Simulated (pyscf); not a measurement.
Optimised with ωB97X-D3(BJ)/def2-SVP in PySCF.

### Question
What is the homolytic dissociation enthalpy (298 K, ωB97M-D3(BJ)/def2-TZVP) of the Sb–Te bond of H₃C–Sb(CH₃)–TeH, to H₃C–Sb•–CH₃ + TeH•?

### Answer
Sb–Te to H₃C–Sb•–CH₃ + TeH•: 47.0 kcal/mol. The 7 functionals that were run give +39.0 (M06-2X) to +60.5 kcal/mol (ωB97X-D3(BJ)/def2-TZVP). Other isomers of H₃C–Sb•–CH₃ were not searched in full and may lie lower. Left out: the spin-orbit lowering of TeH, which is large for Br, Se, Te and I. Elements past Kr carry the def2 core potentials, without spin-orbit coupling.
